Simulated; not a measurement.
Computed with an electronic-structure code on PBE0-D4/def2-TZVP structures; ΔE is electronic, products minus reactants. CBS: MP2 limit from def2 TZ/QZ plus the TZ coupled-cluster correction, frozen cores. This one scheme is used for every species. Functionals use def2-TZVPP. B3LYP here is the variant with VWN-RPA as its local correlation; programs differ in this. Each species was taken in one conformer, which may not be the lowest.

Consider the hydrogenolysis of the Si–C bond: `CC[SiH2][AlH2]` + H₂ → `[AlH2][SiH3]` + `CC`.

`CC[SiH2][AlH2]`:

Cartesian coordinates in Å:
```
C -1.670 -0.420 -0.355
C -0.788 0.803 -0.579
Si 1.057 0.401 -0.533
Al 1.797 -0.607 1.585
H -1.488 -0.871 0.625
H -2.733 -0.167 -0.404
H -1.483 -1.190 -1.109
H -0.994 1.564 0.181
H -1.014 1.267 -1.544
H 1.371 -0.538 -1.656
H 1.853 1.640 -0.800
H 3.298 -1.100 1.777
H 0.795 -0.780 2.811
```

H₂:

```xyz
2

H     0.277    0.175    0.179
H    -0.277   -0.175   -0.179
```

`[AlH2][SiH3]`:

```xyz
7

Al   -1.291   -0.164   -0.538
Si    0.971    0.123    0.378
H    -1.559   -0.168   -2.103
H    -2.520   -0.349    0.453
H     1.028    1.319    1.269
H     1.355   -1.054    1.210
H     2.016    0.293   -0.669
```

`CC`:

Z-matrix (Å, degrees):
```
C
C 1 1.519
H 1 1.093 2 111.4
H 1 1.093 2 111.4 3 120.0
H 1 1.093 2 111.4 3 -120.0
H 2 1.093 1 111.4 3 180.0
H 2 1.093 1 111.4 3 -60.0
H 2 1.093 1 111.4 3 60.0
```

```
             level  ΔE (kJ/mol)  difference from CCSD(T)/CBS
            PBE-D4        -31.3                          2.4
         r2SCAN-D4        -33.9                         -0.2
           PBE0-D4        -35.0                         -1.3
          B3LYP-D4        -37.3                         -3.6
           ωB97M-V        -34.9                         -1.2
            B2PLYP        -43.4                         -9.7
            r2SCAN        -36.3                         -2.6
             B3LYP        -50.3                        -16.6
     HF/def2-TZVPP        -64.5                        -30.8
SCS-MP2/def2-TZVPP        -37.4                         -3.7
   CCSD/def2-TZVPP        -42.2                         -8.5
CCSD(T)/def2-TZVPP        -36.8                         -3.1
     HF/def2-QZVPP        -64.4                        -30.7
    MP2/def2-QZVPP        -28.3                          5.4
      HF/CBS(def2)        -64.4                        -30.7
     MP2/CBS(def2)        -27.0                          6.7
       CCSD(T)/CBS        -33.7                            0
```

Largest T1 diagnostic among the species: 0.012.

The D4 term adds +13.1 kJ/mol with B3LYP and +7.3 kJ/mol with PBE0; it sums over pairs of atoms, weighted by their polarisabilities, and B3LYP, whose exchange is more repulsive, gets the larger term. In def2-TZVPP, CCSD(T) changes the Hartree–Fock value by +27.7 kJ/mol (the triples alone add +5.4 kJ/mol) and MP2 changes it by +34.4 kJ/mol.

CCSD(T)/CBS has its own doubt, a few kJ/mol and more with outer-core shells, so smaller differences from it don't rank the levels.

Wall-clock times of runs on species here (2 to 13 atoms): PBE0-D4/def2-TZVPP single point (4 runs), 0.05 to 3.4 s each on 2 to 4 threads; B97M-V/def2-TZVPP single point (3 runs), 0.15 to 4.4 s each on 2 threads; B3LYP-D4/def2-TZVPP single point (4 runs), 0.1 to 5.5 s each on 2 to 4 threads; PBE0-D4/def2-TZVP relaxation (4 runs), 0.15 to 33 s each on 2 to 4 threads; CCSD(T)/def2-TZVPP single point (4 runs), 0.1 s to 2 min each on 2 to 4 threads; MP2/def2-QZVPP single point, 26 s on 4 threads. The processor was Arm Neoverse V1 (where recorded). Some hosts were shared, and the program was a development build.
